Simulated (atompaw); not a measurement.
# Scattering properties, PAW (atompaw) potential for molybdenum (Mo)

```json
{
  "Element": "molybdenum",
  "Generator": "atompaw 4.2.0.5",
  "Type": "PAW",
  "Functional": "PBE",
  "Relativity": "scalar-relativistic",
  "Frozen core": "[Ar] 3d10",
  "Valence charge": "14",
  "Reference configuration": "4s2 4p6 4d5 5s0.75 5p0.25",
  "Partial waves": "4s (bound): rc 1.35 bohr; 5s (bound): rc 1.90 bohr; 4p (bound): rc 1.75 bohr; 5p (bound): rc 2.45 bohr; 4d (bound): rc 2.45 bohr; 4d channel at 0.05 Ry: rc 2.45 bohr",
  "Local potential": "vpsmatchnc scheme with l = 3 at 0 Ry, radius 1.95 bohr",
  "Core correction": "smooth core density matched at 2.45 bohr",
  "Augmentation charge": "sinc compensation charge, radius 1.90 bohr; PAW radius 2.45 bohr; waves and projectors: custom rrkj gramschmidtortho"
}
```

The phase is arctan(r·u′/u) with u = r·R(r), unwrapped; energies in Ry, scanned from -7 to 5 Ry. A pole is an energy at which the radial function vanishes at the test radius. The pseudo phase is shifted by a multiple of π to meet the all-electron one at the reference energy, and phase errors are pseudo minus all-electron; the curves can meet again beyond the range given. Levels narrower than the energy grid can be missing from the lists of poles.

Task: For each channel, where are the poles, and over which energies does the pseudopotential scatter like the atom?

Result:

```
channel  radius (bohr)  reference energy (Ry)  poles, all-electron       poles, pseudo  unbroken range about the reference energy with phases within 0.05 rad  phase error 1 Ry above the reference energy (rad)
      s           2.47                  -0.32          -4.69, 3.42  -4.69, -2.66, 3.48                                                             above -2.6                                             +0.003
      p           2.47                  -0.09          -2.70, 4.78         -2.70, 2.25                                                              below 0.7                                             -0.137
      d           2.47                  -0.30                 0.36                0.36                                                        the whole range                                             +0.000
```

Note: ghost state, extra bound levels that the all-electron valence spectrum of the same l lacks: s at -36.5 eV. A true bound ghost makes a file unfit for plane-wave use.

Phases in the s channel:

| E (Ry) | all-electron | pseudo |
| --- | --- | --- |
| -7.00 | 1.398 | 4.539 |
| -6.52 | 1.388 | 4.529 |
| -6.04 | 1.375 | 4.516 |
| -5.56 | 1.353 | 4.495 |
| -5.08 | 1.284 | 4.425 |
| -4.60 | -1.662 | 1.479 |
| -4.12 | -1.756 | 1.385 |
| -3.64 | -1.788 | 1.353 |
| -3.16 | -1.815 | 1.325 |
| -2.68 | -1.847 | -1.239 |
| -2.20 | -1.888 | -1.886 |
| -1.72 | -1.945 | -1.944 |
| -1.24 | -2.035 | -2.035 |
| -0.76 | -2.197 | -2.197 |
| -0.28 | -2.550 | -2.550 |
| 0.20 | -3.316 | -3.314 |
| 0.68 | -4.031 | -4.028 |
| 1.16 | -4.349 | -4.346 |
| 1.64 | -4.500 | -4.497 |
| 2.12 | -4.587 | -4.584 |
| 2.60 | -4.644 | -4.641 |
| 3.08 | -4.687 | -4.683 |
| 3.56 | -4.722 | -4.717 |
| 4.04 | -4.752 | -4.747 |
| 4.52 | -4.781 | -4.774 |
| 5.00 | -4.811 | -4.802 |

Cost: the atompaw run behind this took 4.8 s (wall time) on one thread (processor not recorded).
